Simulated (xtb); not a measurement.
xtb input (GFN-FF):

```bash
xtb mol.xyz --gfnff --opt tight --chrg 0 --uhf 0
```
mol.xyz:
```
3

Ce     0.03012061     0.11674394     0.06311821
O      1.18509916    -0.17020471    -1.31438552
O     -1.40347359    -0.67618887     0.85677852
```

End of the output:

```
         :::::::::::::::::::::::::::::::::::::::::::::::::::::
         ::                     SUMMARY                     ::
         :::::::::::::::::::::::::::::::::::::::::::::::::::::
         :: total energy              -0.515808249665 Eh    ::
         :: gradient norm              0.000000737618 Eh/a0 ::
         ::.................................................::
         :: bond energy               -0.323006952393 Eh    ::
         :: angle energy               0.000000000016 Eh    ::
         :: torsion energy             0.000000000000 Eh    ::
         :: repulsion energy           0.003419984587 Eh    ::
         :: electrostat energy        -0.195546316957 Eh    ::
         :: dispersion energy         -0.000674964918 Eh    ::
         :: HB energy                  0.000000000000 Eh    ::
         :: XB energy                  0.000000000000 Eh    ::
         :: bonded atm energy          0.000000000000 Eh    ::
         :: external energy            0.000000000000 Eh    ::
         :: add. restraining           0.000000000000 Eh    ::
         :: total charge               0.000000000000 e     ::
         :::::::::::::::::::::::::::::::::::::::::::::::::::::

           -------------------------------------------------
          |                Property Printout                |
           -------------------------------------------------

molecular dipole:
                 x           y           z       tot (Debye)
 q only:       -0.000      -0.000      -0.000       0.000
           -------------------------------------------------
          |                Geometry Summary                 |
           -------------------------------------------------

      molecular mass/u    :      172.1145406
   center of mass at/Å    :       -0.0627566      -0.2432371      -0.1315074
  moments of inertia/u·Å² :        0.6471627E-07   0.1168671E+03   0.1168671E+03
rotational constants/cm⁻¹ :        0.2604852E+09   0.1442462E+00   0.1442462E+00

 * 2 selected distances

     #   Z          #   Z                                           value/Å
     1  58 Ce       2   8 O                                       1.9110815 (max)
     1  58 Ce       3   8 O                                       1.9110815 (min)

 * 1 distinct bonds (by element types)

   Z      Z             #   av. dist./Å        max./Å        min./Å
   8 O   58 Ce          2     1.9110815     1.9110815     1.9110815

optimized geometry written to: xtbopt.xyz

           -------------------------------------------------
          | TOTAL ENERGY               -0.515808249665 Eh   |
          | GRADIENT NORM               0.000000737618 Eh/α |
           -------------------------------------------------
########################################################################
[WARNING] Runtime exception occurred
-1- gfnff_setup: Could not read topology file.
########################################################################

------------------------------------------------------------------------
------------------------------------------------------------------------
 total:
 SCF:
 ANC optimizer:
Note: The following floating-point exceptions are signalling: IEEE_UNDERFLOW_FLAG IEEE_DENORMAL
normal termination of xtb
```
